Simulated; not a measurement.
La IV, configuration [Xe]. All-electron calculation, Dirac Kohn-Sham, revPBE, spin-unpolarised, spherical densities, finite nucleus; Fermi nuclear charge, rms radius 4.855 fm. Program: a radial shooting solver on a logarithmic mesh with Libxc functionals.

Spin-orbit splittings of the eigenvalues, e(l+1/2) - e(l-1/2), with zeta = 2 splitting/(2l+1) and mean radii in bohr:

shell,occ.,splitting (eV),zeta (eV),<r> j=l-1/2,<r> j=l+1/2
2p,6,413.1,275.4,0.08991,0.09601
3p,6,80.53,53.68,0.2746,0.2867
3d,10,17.23,6.891,0.2577,0.2615
4p,6,17.12,11.42,0.6745,0.7013
4d,10,2.975,1.190,0.7615,0.7711
5p,6,2.638,1.758,1.709,1.777

Time and hardware: the calculation behind this took 0.16 s on one thread of Arm Neoverse N1. The host was shared, so the time is rough.
